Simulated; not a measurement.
Values are calculated unless marked as measured or tabulated.
Correlation energies from several functionals, in hartree. Species: C2+ [He] 2s2; Ti4+ [Ar]; Al2+ [Ne] 3s1; Ru3+ [Kr] 4d5; Sn2+ [Kr] 4d10 5s2. Code: a radial shooting solver on a logarithmic mesh with Libxc functionals. Model: non-relativistic Kohn-Sham, LDA (Slater exchange, Perdew-Wang correlation), spin-polarised, spherical densities, point nucleus. Every spin shell is full or empty, so the densities are truly spherical. Functionals are evaluated on that one density, not self-consistently.

functional        C2+      Ti4+      Al2+     Ru3+     Sn2+
PW92         -0.27352   -1.5852  -0.87670  -3.9144  -4.6732
VWN5         -0.27467   -1.5928  -0.88121  -3.9326  -4.6937
PZ           -0.27326   -1.5823  -0.87355  -3.9059  -4.6717
LYP          -0.11461  -0.81483  -0.44319  -2.0494  -2.4756
P86          -0.10753  -0.87662  -0.44032  -2.4159  -2.9427
OP (B88)     -0.12149  -0.79819  -0.43145  -1.9855  -2.4050
TPSS        -0.097478  -0.76900  -0.39314  -2.1345  -2.5986
r2SCAN      -0.096497  -0.75709  -0.39347  -2.1371  -2.6117
B95          -0.11615  -0.92965  -0.46197  -2.5949  -3.1786

Time and hardware: 5 timed runs behind this took 0.08 to 0.23 s of wall time each (median 0.13 s), on one thread (processor not recorded).
